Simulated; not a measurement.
Reaction (substitution at a C–C bond): `CCCNC` + `OBO` → `CCOBO` + dimethylamine

Gas-phase electronic energies from the program, PBE0-D4/def2-TZVP geometries. CBS: MP2 limit from def2 TZ/QZ plus the TZ coupled-cluster correction, frozen cores. This one scheme is used for every species. Each species was taken in one conformer, which may not be the lowest.

`CCCNC`:

Z-matrix (Å, degrees):
```
C
C 1 1.518
H 1 1.094 2 110.9
H 1 1.091 2 110.7 3 -119.1
H 1 1.092 2 111.4 3 120.0
C 2 1.522 1 113.2 3 61.2
H 2 1.095 1 110.3 3 -59.8
H 2 1.095 1 109.9 3 -175.9
N 6 1.451 2 112.7 1 60.3
H 6 1.095 2 108.7 1 -58.9
H 6 1.105 2 108.8 1 -174.9
C 9 1.446 6 114.0 2 75.0
H 9 1.010 6 109.6 2 -161.7
H 12 1.104 9 113.7 6 51.5
H 12 1.093 9 110.4 6 -69.3
H 12 1.092 9 109.6 6 172.9
```

`OBO`:

```xyz
6

O    -0.823    0.471    0.544
B     0.021   -0.199   -0.292
O     1.349   -0.196   -0.035
H    -1.742    0.411    0.280
H    -0.373   -0.796   -1.253
H     1.567    0.309    0.755
```

`CCOBO`:

Z-matrix (Å, degrees):
```
C
C 1 1.509
H 1 1.092 2 110.8
H 1 1.093 2 110.3 3 119.9
H 1 1.092 2 110.6 3 -120.2
O 2 1.418 1 110.6 3 63.1
H 2 1.095 1 110.7 3 -58.9
H 2 1.094 1 110.5 3 -178.3
B 6 1.356 2 121.7 1 -111.7
O 9 1.356 6 119.7 2 178.9
H 9 1.199 6 121.9 2 -1.2
H 10 0.962 9 112.0 6 -0.1
```

`CNC`:

Cartesian coordinates in Å:
```
C -0.748 -0.662 -0.680
N -0.350 0.607 -0.116
C 0.737 0.483 0.827
H -1.531 -0.509 -1.426
H -1.164 -1.296 0.108
H 0.077 -1.222 -1.153
H -0.090 1.245 -0.857
H 0.401 -0.090 1.696
H 1.039 1.471 1.181
H 1.628 -0.027 0.421
```

```
species  CCSD(T)/CBS(def2) energy (Eh)
`CCCNC`                     -213.52694
  `OBO`                     -177.05255
`CCOBO`                     -255.55843
  `CNC`                     -135.00321
```

**Question.** Work out ΔE.

**Answer.** ΔE = (-255.55843) + (-135.00321) − (-213.52694) − (-177.05255) = 0.01785 Eh = +46.9 kJ/mol.

Largest T1 diagnostic among the species: 0.013.

The D4 term adds +5.9 kJ/mol with B3LYP and +3.4 kJ/mol with PBE0; it sums over pairs of atoms, weighted by their polarisabilities, and B3LYP, whose exchange is more repulsive, gets the larger term. In def2-TZVPP, CCSD(T) changes the Hartree–Fock value by +15.2 kJ/mol (the triples alone add +1.1 kJ/mol) and MP2 changes it by +21.2 kJ/mol.

B3LYP here is the variant with VWN-RPA as its local correlation; programs differ in this.

Wall-clock times of runs on species here (6 to 16 atoms): PBE0-D4/def2-TZVPP single point (4 runs), 1.8 to 4.9 s each; PBE0-D4/def2-TZVP relaxation (4 runs), 12 to 19 s each; CCSD(T)/def2-TZVPP single point (4 runs), 19 s to 5.9 min each; PBE0-D4/def2-TZVP vibrational analysis (2 runs), 67 s to 2.6 min each. They ran on 2 to 4 threads of various AMD EPYC, Arm Neoverse and Intel Xeon processors (where recorded). Some hosts were shared, and the program was a development build.
